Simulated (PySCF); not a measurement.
## Simulated characterisation data

PySCF 2.14.0 with density-fitted response routines calculation with geometry: GFN2-xTB and NMR shieldings at PBE0/pcSseg-1/GIAO; averaged over atoms made equivalent by symmetry, fast rotation or ring inversion, relativity neglected, one computed conformer, no solvent model.

Shifts are taken against calculated references (same method and geometry level): ¹H, ¹³C against TMS. Where no couplings were computed, multiplicities follow the n + 1 count of equivalent neighbours, and m marks all less simple cases (inequivalent or close neighbours, rings, F or P nearby). Shifts are as computed. Against solution values, carbons near 30 ppm lie about +3 ppm off and those near 130 ppm about +5 ppm; carbons on Cl a further +6 ppm. Of 1211 compounds with measured shifts, 218 miss one by over three times the rms of a fit or turn the order of signals round; such compounds aren't used in these exercises. Carbons bonded to Cl come out too deshielded. OH and NH positions are gas-phase values without hydrogen bonding to other molecules.

Compound 1 (C9H7ClO2). ¹H NMR (600 MHz, computed): δ 10.82 (s, 1H), 8.76 (d, 1H), 8.72 (d, 1H), 7.79 (m, 1H), 3.04 (s, 3H). ¹³C{¹H} NMR (computed): δ 193.6 (CH), 178.8 (C), 150.9 (C), 146.9 (CH), 141.5 (CH), 139.2 (C), 138.0 (C), 131.5 (CH), 16.9 (CH3). Structure: `Cc1c(C=O)cccc1C(=O)Cl`.

Compound 2 (C9H13N). ¹H NMR (600 MHz, computed): δ 7.36 (m, 1H), 7.31 (d, 1H), 6.99 (m, 1H), 6.79 (d, 1H), 3.50 (br s, 2H), 2.43 (sept, 1H), 1.30 (d, 6H). ¹³C{¹H} NMR (computed): δ 149.0, 134.3, 132.5, 129.8, 122.9, 118.4, 32.7, 23.3. Structure: SMILES C1(N)=CC=CC=C1C(C)C.

Time and hardware: of two timed runs behind this (PBE0/pcSseg-1 NMR shielding; inputs of 19 to 23 atoms), the shorter took 36 s of wall time and the longer 98 s, on one thread of Arm Neoverse N1 (where recorded). Some hosts were shared with other jobs.
